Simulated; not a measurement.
Reactions of C$_{2}$H$_{7}$ClSi$_{2}$ (`C=C[SiH]([SiH3])Cl`).

Calculated with an electronic-structure code (gas phase, PBE0-D4/def2-TZVP geometries, no zero-point term in ΔE). CCSD(T)/CBS adds triple-zeta CCSD(T) − MP2 to the extrapolated MP2 energy (def2 sets, frozen cores). This one scheme is used for every species. DFT in def2-TZVPP. B3LYP here is the variant with VWN-RPA as its local correlation; programs differ in this. No spin–orbit coupling; open shells (•) take unrestricted orbitals. Elements past krypton have def2 core potentials. For Sb outer-core shells are correlated without core-valence functions, which leaves a few kJ/mol of doubt a bond. Each species was taken in one conformer, which may not be the lowest. Close contacts that the SMILES don't draw, and that count in the energies: H···Si 1.62 Å in `C[Si@H]1[SiH2][C@H]1Cl`.

```tsv
reaction	B3LYP-D4 (kJ/mol)	HF/CBS(def2) (kJ/mol)	CCSD/CBS(def2) (kJ/mol)	PBE0-D4 (kJ/mol)	CCSD(T)/CBS(def2) (kJ/mol)
`C=C[SiH]([SiH3])Cl` + `[SiH3]C#CS` → `[SiH3]C#CS[SiH3]` + `C=C[SiH2]Cl`	-57	-70	-61	-52	-61
`C=C[SiH]([SiH3])Cl` → `Cl[SiH2][SiH]1CC1`	39	66	35	14	32
`C=C[SiH]([SiH3])Cl` → `C=C[SiH]Cl`• + `[SiH3]`•	310	231	326	315	333
`C=C[SiH]([SiH3])Cl` + `[CH3][Sb]([NH2])[SH]` → `C=C[SiH](N)Cl` + `[CH3][Sb]([SiH3])[SH]`	-102	-108	-105	-102	-103
`C=C[SiH]([SiH3])Cl` + `N=CO` → `O/C=N/[SiH3]` + `C=C[SiH2]Cl`	-46	-69	-49	-34	-47
`C=C[SiH]([SiH3])Cl` → `ClC1C[SiH2][SiH2]1`	138	170	131	111	127
`C=C[SiH]([SiH3])Cl` + `C=CBCl` → `C=C[SiH](Cl)C=C` + `[SiH3]BCl`	47	44	41	49	41
`C=C[SiH]([SiH3])Cl` → `C[Si@H]1[SiH2][C@H]1Cl`	188	247	193	167	186
`C=C[SiH]([SiH3])Cl` + `C=C[SiH](N)CC` → `CC[SiH](N)[SiH3]` + `C=C[SiH](Cl)C=C`	2	2	1	1	1
`C=C[SiH]([SiH3])Cl` + H₂ → `[SiH3][SiH2]Cl` + `C=C`	-12	-40	-18	-12	-12
```

Largest T1 diagnostic: 0.026, for `C=C[SiH]Cl`•, so its coupled-cluster energy is less sure.

Wall times of runs on species here (2 to 17 atoms): PBE0-D4/def2-TZVPP single point (22 runs), 0.05 to 8 s each on 2 to 4 threads, plus one NVIDIA H100 GPU for 3 of the runs; PBE0-D4/def2-TZVP vibrational analysis (15 runs), 0.15 s to 3.6 min each on 2 to 4 threads, plus one NVIDIA H100 GPU for one of the runs. They ran on various AMD EPYC, Arm Neoverse and Intel Xeon processors (where recorded). Some hosts and some GPUs were shared, and the program was a development build.
